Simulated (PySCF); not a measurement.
Isomers of CH12O2Si5.

All values: PBE0/pcSseg-1 (PySCF) at GFN2-xTB geometries, gas phase, one conformer each.

Question: Rank by HOMO energy, highest first.
A. `[CH3:1][Si@:2]1([O:3][SiH3:4])[SiH2:5][O:6][SiH2:7][SiH2:8]1` with C1–Si2–O3–Si4 -172°
B. `[SiH3:1][O:2][SiH2:3][Si@@H:4]1[CH2:5][Si@H:6]([SiH3:7])[O:8]1` with Si1–O2–Si3–Si4 -178°, O2–Si3–Si4–C5 -104°
C. `[OH:1][SiH2:2][Si@:3]1([SiH3:4])[SiH2:5][CH2:6][O:7][SiH2:8]1` with H–O1–Si2–Si3 180°, O1–Si2–Si3–Si4 15°, Si2–Si3–Si5–C6 -132°, Si3–Si5–C6–O7 30°, Si5–C6–O7–Si8 -44°, C6–O7–Si8–Si3 29°
D. `[CH3:1][O:2][Si@H:3]1[SiH2:4][Si@@H:5]([O:6][SiH3:7])[SiH2:8]1` with C1–O2–Si3–Si4 -53°, Si4–Si5–O6–Si7 40°, O2–Si3–Si4–Si5 109°, Si3–Si4–Si5–O6 -104°, Si4–Si5–Si8–Si3 -6°, O2–Si3–Si8–Si5 -110°

Answer: D (-6.92 eV), A (-7.09 eV), C (-7.28 eV), B (-7.63 eV).

Question: Rank by the lowest Hirshfeld charge on any atom, highest value first.
A. `[SiH3:1][O:2][SiH2:3][Si@@H:4]1[CH2:5][Si@H:6]([SiH3:7])[O:8]1` with Si1–O2–Si3–Si4 -178°, O2–Si3–Si4–C5 -104°
B. `[CH3:1][O:2][Si@@H:3]1[SiH2:4][SiH2:5][SiH2:6][Si@@H:7]1[OH:8]` with C1–O2–Si3–Si4 -59°, Si6–Si7–O8–H -158°, O2–Si3–Si4–Si5 -109°, Si3–Si4–Si5–Si6 -8°, Si4–Si5–Si6–Si7 14°, Si5–Si6–Si7–O8 103°
C. `[CH3:1][Si@:2]1([O:3][SiH3:4])[SiH2:5][O:6][SiH2:7][SiH2:8]1` with C1–Si2–O3–Si4 -172°

Answer: B (-0.305 e), C (-0.316 e), A (-0.350 e).

Question: Rank by LUMO energy, highest first.
A. `[CH3:1][O:2][Si@H:3]1[SiH2:4][Si@@H:5]([O:6][SiH3:7])[SiH2:8]1` with C1–O2–Si3–Si4 -53°, Si4–Si5–O6–Si7 40°, O2–Si3–Si4–Si5 109°, Si3–Si4–Si5–O6 -104°, Si4–Si5–Si8–Si3 -6°, O2–Si3–Si8–Si5 -110°
B. `[OH:1][SiH2:2][Si@:3]1([SiH3:4])[SiH2:5][CH2:6][O:7][SiH2:8]1` with H–O1–Si2–Si3 180°, O1–Si2–Si3–Si4 15°, Si2–Si3–Si5–C6 -132°, Si3–Si5–C6–O7 30°, Si5–C6–O7–Si8 -44°, C6–O7–Si8–Si3 29°
C. `[O:1]=[CH:2][Si:3]([SiH3:4])([SiH3:5])[SiH2:6][O:7][SiH3:8]` with O1–C2–Si3–Si4 112°, C2–Si3–Si6–O7 -173°, Si3–Si6–O7–Si8 25°
D. `[SiH3:1][Si:2]1([SiH3:3])[O:4][SiH2:5][O:6][CH2:7][SiH2:8]1` with Si1–Si2–O4–Si5 130°, Si2–O4–Si5–O6 -4°, O4–Si5–O6–C7 -43°, Si5–O6–C7–Si8 67°
E. `[CH3:1][O:2][Si@@H:3]1[SiH2:4][SiH2:5][SiH2:6][Si@H:7]1[OH:8]` with C1–O2–Si3–Si4 -63°, Si6–Si7–O8–H -66°, O2–Si3–Si4–Si5 -78°, Si3–Si4–Si5–Si6 -13°, Si4–Si5–Si6–Si7 -4°, Si5–Si6–Si7–O8 -83°

Answer: B (-1.13 eV), D (-1.39 eV), E (-1.55 eV), C (-1.68 eV), A (-2.06 eV).

All values together:

```csv
SMILES,μ (D),HOMO (eV),LUMO (eV),lowest IAO charge (e),highest IAO charge (e),lowest Hirshfeld charge (e),highest Hirshfeld charge (e)
[SiH3]O[SiH2][Si@@H]1C[Si@H]([SiH3])O1,1.55,-7.63,-1.36,-0.927 (O),+0.892 (Si),-0.350 (O),+0.395 (Si)
CO[Si@@H]1[SiH2][SiH2][SiH2][Si@H]1O,0.70,-7.18,-1.55,-0.804 (O),+0.623 (Si),-0.316 (O),+0.248 (Si)
O[SiH2][Si@]1([SiH3])[SiH2]CO[SiH2]1,1.95,-7.28,-1.13,-0.801 (O),+0.781 (Si),-0.302 (O),+0.308 (Si)
C[Si@]1(O[SiH3])[SiH2]O[SiH2][SiH2]1,1.66,-7.09,-1.18,-0.893 (O),+0.888 (Si),-0.316 (O),+0.389 (Si)
[SiH3][Si]1([SiH3])O[SiH2]OC[SiH2]1,1.10,-7.56,-1.39,-0.891 (O),+1.208 (Si),-0.314 (O),+0.442 (Si)
CO[Si@H]1[SiH2][Si@@H](O[SiH3])[SiH2]1,0.70,-6.92,-2.06,-0.882 (O),+0.885 (Si),-0.308 (O),+0.383 (Si)
CO[Si@@H]1[SiH2][SiH2][SiH2][Si@@H]1O,2.31,-7.32,-1.70,-0.786 (O),+0.624 (Si),-0.305 (O),+0.245 (Si)
O=C[Si]([SiH3])([SiH3])[SiH2]O[SiH3],2.09,-7.00,-1.68,-0.898 (O),+0.885 (Si),-0.307 (O),+0.390 (Si)
O=C[Si@H]([SiH3])[SiH2][SiH2]O[SiH3],2.56,-7.39,-1.98,-0.899 (O),+0.889 (Si),-0.312 (O),+0.383 (Si)
```

Conformers: `[SiH3:1][O:2][SiH2:3][Si@@H:4]1[CH2:5][Si@H:6]([SiH3:7])[O:8]1` with Si1–O2–Si3–Si4 -178°, O2–Si3–Si4–C5 -104°; `[CH3:1][O:2][Si@@H:3]1[SiH2:4][SiH2:5][SiH2:6][Si@H:7]1[OH:8]` with C1–O2–Si3–Si4 -63°, Si6–Si7–O8–H -66°, O2–Si3–Si4–Si5 -78°, Si3–Si4–Si5–Si6 -13°, Si4–Si5–Si6–Si7 -4°, Si5–Si6–Si7–O8 -83°; `[OH:1][SiH2:2][Si@:3]1([SiH3:4])[SiH2:5][CH2:6][O:7][SiH2:8]1` with H–O1–Si2–Si3 180°, O1–Si2–Si3–Si4 15°, Si2–Si3–Si5–C6 -132°, Si3–Si5–C6–O7 30°, Si5–C6–O7–Si8 -44°, C6–O7–Si8–Si3 29°; `[CH3:1][Si@:2]1([O:3][SiH3:4])[SiH2:5][O:6][SiH2:7][SiH2:8]1` with C1–Si2–O3–Si4 -172°; `[SiH3:1][Si:2]1([SiH3:3])[O:4][SiH2:5][O:6][CH2:7][SiH2:8]1` with Si1–Si2–O4–Si5 130°, Si2–O4–Si5–O6 -4°, O4–Si5–O6–C7 -43°, Si5–O6–C7–Si8 67°; `[CH3:1][O:2][Si@H:3]1[SiH2:4][Si@@H:5]([O:6][SiH3:7])[SiH2:8]1` with C1–O2–Si3–Si4 -53°, Si4–Si5–O6–Si7 40°, O2–Si3–Si4–Si5 109°, Si3–Si4–Si5–O6 -104°, Si4–Si5–Si8–Si3 -6°, O2–Si3–Si8–Si5 -110°; `[CH3:1][O:2][Si@@H:3]1[SiH2:4][SiH2:5][SiH2:6][Si@@H:7]1[OH:8]` with C1–O2–Si3–Si4 -59°, Si6–Si7–O8–H -158°, O2–Si3–Si4–Si5 -109°, Si3–Si4–Si5–Si6 -8°, Si4–Si5–Si6–Si7 14°, Si5–Si6–Si7–O8 103°; `[O:1]=[CH:2][Si:3]([SiH3:4])([SiH3:5])[SiH2:6][O:7][SiH3:8]` with O1–C2–Si3–Si4 112°, C2–Si3–Si6–O7 -173°, Si3–Si6–O7–Si8 25°; `[O:1]=[CH:2][Si@H:3]([SiH3:4])[SiH2:5][SiH2:6][O:7][SiH3:8]` with O1–C2–Si3–Si4 97°, C2–Si3–Si5–Si6 35°, Si3–Si5–Si6–O7 156°, Si5–Si6–O7–Si8 -60°.

Time and hardware: 9 timed runs behind this (PBE0/pcSseg-1 NMR shielding; inputs of 20 atoms) needed 72 s to 2.3 min of wall time each (median 1.7 min), on one thread of various AMD EPYC, Arm Neoverse and Intel Xeon processors. The hosts were shared with other jobs.
